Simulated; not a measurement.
`O[SiH](F)[SiH2][SiH3]` + HI → `O[SiH](F)I` + `[SiH3][SiH3]` at 600 K and 1 bar (cleavage of the Si–Si bond).

Isolated molecules relaxed with PBE0-D4/def2-TZVP; ΔE leaves out vibrations. CBS: MP2 limit from def2 TZ/QZ plus the TZ coupled-cluster correction, frozen cores. Elements past krypton have def2 core potentials. For I outer-core shells are correlated without core-valence functions, which leaves a few kJ/mol of doubt a bond. Each species was taken in one conformer, which may not be the lowest.

| species | CCSD(T)/CBS energy (Eh) | H − E (kJ/mol) | S (J/(mol·K)) |
| --- | --- | --- | --- |
| `O[SiH](F)[SiH2][SiH3]` | -1046.52114 | 259.4 | 524.8 |
| HI | -298.03592 | 31.6 | 227.0 |
| `O[SiH](F)I` | -762.85028 | 116.5 | 394.1 |
| `[SiH3][SiH3]` | -581.74359 | 174.5 | 343.9 |

H − E and S are ideal-gas, rigid-rotor, harmonic terms from PBE0-D4/def2-TZVP, for one conformer and one mirror image of each species. 1 Eh = 2625.50 kJ/mol, R = 8.31446 J/(mol·K).

Question: By hand: ΔE, ΔH, ΔS and ΔG.

Answer: ΔE = (-762.85028) + (-581.74359) − (-1046.52114) − (-298.03592) = -0.03681 Eh = -96.6 kJ/mol. Δ(H − E) = 116.5 + 174.5 − 259.4 − 31.6 = 0.0, so ΔH = -96.6 kJ/mol. ΔS = 394.1 + 343.9 − 524.8 − 227.0 = -13.8 J/(mol·K). ΔG = -96.6 − 600 × (-13.8)/1000 = -88.3 kJ/mol.

Question: By hand: the equilibrium constant, and the temperature at which ΔG would vanish if ΔH and ΔS stayed fixed.

Answer: log₁₀ K = −ΔG/(RT ln 10) = 7.7. ΔG = 0 at ΔH/ΔS = 7000 K, far beyond where these terms or the molecules hold.

The number of gas molecules stays the same, so ΔS is small and ΔH decides. A doubt of 5 kJ/mol in ΔE shifts log₁₀ K by 0.4 here. Other conformers and mirror images would add mixing entropy, several J/(mol·K) or more a flexible species. Modes under 60 cm⁻¹, often nearly free rotors, make the harmonic entropy too high. These are equilibria of isolated gas molecules and say nothing of rates. Largest T1 diagnostic: 0.013 (customary marks: 0.02 for closed shells, 0.045 for open ones).

Wall-clock times of runs on species here (2 to 12 atoms): PBE0-D4/def2-TZVP relaxation (4 runs), 2 to 57 s each; PBE0-D4/def2-TZVP vibrational analysis (4 runs), 3.6 s to 2.5 min each. They ran on 2 to 4 threads of Arm Neoverse V1 or Intel Xeon Platinum 8375C (where recorded). Some hosts were shared, and the program was a development build.
